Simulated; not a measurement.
The gradient vanishes at this geometry of O4Si4.

```xyz
8

Si     2.3549     0.0000     0.0000
O      1.3166     1.3166     0.0000
Si     0.0000     2.3549     0.0000
O     -1.3166     1.3166     0.0000
Si    -2.3549     0.0000     0.0000
O     -1.3166    -1.3166     0.0000
Si     0.0000    -2.3549     0.0000
O      1.3166    -1.3166     0.0000
```
Charge 0, spin multiplicity 1.

Task: A frequency calculation with PBE0/def2-SVP, restricted follows. What does it show?

Result: First-order saddle, 51i cm⁻¹. Vibrational wavenumbers (cm⁻¹): 51i, 44, 74, 74, 82, 159, 201, 334, 334, 400, 557, 557, 572, 591, 800, 1036, 1036, 1058. The lowest imaginary mode moves mainly Si1, Si3, Si7, Si5. Stepping along it and relaxing lowers the energy by 0.098 eV: the network is kept, and the end is three-dimensional, 8 bonds (4 O with 2 neighbours, 4 Si with 2 neighbours) (that point against this one: another conformation or arrangement), and the point group is then D2d (minimum). The multiplicity was held at 1; other spin states were not compared, and one may lie lower.
